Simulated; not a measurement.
Er III, 66 electrons, occupied as [Xe] 4f12 (the NIST ground configuration). All-electron calculation, scalar-relativistic Kohn-Sham, BLYP, spin-polarised, spherical densities, finite nucleus; open shells are filled with parallel spins first (spin-orbit coupling, left out, can overturn this in heavy ions); Fermi nuclear charge, rms radius 5.2516 fm. Program: a radial shooting solver on a logarithmic mesh with Libxc functionals.

Local quantities along the radius. ELF = 1/(1 + alpha^2) is the electron localisation function; alpha = (tau - tau_W)/tau_unif compares the Pauli kinetic energy density with that of the uniform gas (summed over spins). tau is taken from the large components.

r (bohr)	ELF	alpha
0.001476	0.999	0.02531
0.001704	0.999	0.02631
0.001952	0.999	0.02753
0.002255	0.999	0.02917
0.002583	0.999	0.03114
0.002983	0.999	0.03379
0.003418	0.999	0.03700
0.003947	0.998	0.04136
0.004522	0.998	0.04673
0.005181	0.997	0.05375
0.005984	0.996	0.06372
0.006855	0.994	0.07658
0.007917	0.991	0.09558
0.009071	0.986	0.1212
0.01048	0.975	0.1608
0.012	0.955	0.2167
0.01386	0.914	0.3064
0.01588	0.841	0.4349
0.01834	0.712	0.6353
0.02101	0.557	0.8913
0.02426	0.413	1.192
0.0278	0.339	1.397
0.03185	0.336	1.407
0.03678	0.407	1.207
0.04214	0.526	0.9495
0.04867	0.652	0.7308
0.05576	0.726	0.6147
0.06439	0.741	0.5910
0.07378	0.689	0.6724
0.0852	0.556	0.8937
0.09761	0.410	1.200
0.1127	0.341	1.391
0.1292	0.398	1.229
0.148	0.545	0.9133
0.1709	0.686	0.6761
0.1958	0.736	0.5995
0.2261	0.675	0.6938
0.2591	0.478	1.046
0.2992	0.268	1.655
0.3428	0.266	1.660
0.3958	0.469	1.065
0.4535	0.657	0.7233
0.5238	0.716	0.6295
0.6001	0.673	0.6965
0.693	0.546	0.9123
0.794	0.403	1.216
0.9096	0.333	1.415
1.051	0.374	1.295
1.204	0.480	1.040
1.39	0.572	0.8657
1.592	0.585	0.8416
1.839	0.514	0.9730
2.107	0.370	1.304
2.433	0.189	2.074
2.788	0.068	3.712
3.22	0.016	7.969
3.689	0.003	18.55
4.26	0.000	49.66
4.881	0.000	129.8

On this mesh the ELF has minima near r = 0.032, 0.11, 0.34, 0.91 bohr, which separate the shells, and maxima near 0.064 (0.74), 0.20 (0.74), 0.52 (0.72), 1.6 (0.59).

Cost: the calculation behind this took 0.27 s of wall time on one thread of Arm Neoverse V2. The host was shared with other jobs, which can slow a run.
